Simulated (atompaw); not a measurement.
# LDA (PW92) PAW (atompaw) dataset for cadmium (Cd), scalar-relativistic all-electron reference.

atompaw 4.2.0.5 input, output lines left out:

```
Cd 48
LDA-PW scalarrelativistic loggrid 1500 logderivrange -10 5 376
5 5 4 0 0 0
5 1 0
0 0 0
c
c
c
v
v
c
c
v
v
c
v
2
1.55 1.35 1.15 1.40
n
n
y
1.3
n
custom polynom vanderbiltortho sinc
3 -0.5 ultrasoft
1.40
1.45
1.50
1.55
1.10
1.55
```

All-electron outer shells of the reference configuration (LDA (PW92), scalar-relativistic, ld1.x):

```
shell  level (eV)  outermost node (bohr)  outermost maximum (bohr)
   3p     -600.93                   0.14                      0.32
   3d     -394.00                      –                      0.27
   4s     -105.84                   0.43                      0.79
   4p      -66.99                   0.43                      0.84
   4d      -11.90                   0.42                      0.98
   5s       -5.96                   1.07                      2.32
   5p       -1.33                   1.20                      3.25
```

Q: Estimate the cutoffs (Ry, on a coarse ladder) from which the occupation-weighted sum of valence levels, in a spherical-Bessel basis at the reference potential, stays within 10 and 1 mRy of its value at 400 Ry.

A: 70 Ry and 140 Ry.

Q: What does a ghost test show?

A: No extra level below or beside the all-electron valence levels (s, p, d, f tested).

Q: Is the overlap operator S = 1 + Σ q|β⟩⟨β| positive definite (Bessel basis up to 400 Ry)?

A: Yes: its lowest eigenvalue is 0.22 (d channel).

Q: Which valence shell sets the plane-wave cutoff?

A: 4d: its level needs 70 Ry to come within 1 mRy, against 55 Ry for 4p.

Run time: the atompaw run behind this took 2.4 s of wall time on one thread (processor not recorded).
